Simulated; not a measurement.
Rh IV, 42 electrons, occupied as [Kr] 4d6 (the NIST ground configuration).

Method: Dirac Kohn-Sham, OLYP, spin-unpolarised, spherical densities, point nucleus; open shells are shared between the two j in proportion to 2j + 1; computed with a radial shooting solver on a logarithmic mesh with Libxc functionals.

Energy parts (eV):
| part | energy |
|---|---|
| total | -130200.497 |
| kinetic | 135746.226 |
| electron-nucleus | -313686.964 |
| Hartree | 51542.484 |
| exchange-correlation | -3802.244 |

Orbitals (lengths in bohr, moments of r in powers of bohr):
orbital  occ.  eigenvalue (eV)      <r^4>      <r>
1s1/2       2        -23061.11  5.369e-06  0.03263
2s1/2       2        -3377.474  0.0009673   0.1416
2p1/2       2        -3130.235  0.0006348   0.1203
2p3/2       4        -2985.658  0.0007229   0.1252
3s1/2       2        -634.4068    0.04678   0.3901
3p1/2       2        -537.6482    0.04705   0.3827
3p3/2       4        -512.7181    0.05227   0.3934
3d3/2       4        -341.6389    0.04952   0.3676
3d5/2       6        -336.7077    0.05121   0.3711
4s1/2       2        -118.7169      1.707   0.9723
4p1/2       2         -89.0308      2.397    1.043
4p3/2       4         -85.0158      2.666    1.072
4d3/2     2.4         -39.9022      8.389    1.354
4d5/2     3.6         -39.4058      8.715    1.367
5s1/2       0         -29.6619      72.64    2.516
5p1/2       0         -23.2998      125.6    2.893
5p3/2       0         -22.8168      135.1    2.952

The highest occupied level is 4d5/2 at -39.406 eV. Summed over all electrons, <r^2> = 26.20 bohr^2, which gives a Langevin (diamagnetic) susceptibility term of -20.8 x 10^-6 cm^3/mol.

The run behind this took 0.18 s of wall time on one thread (processor not recorded).
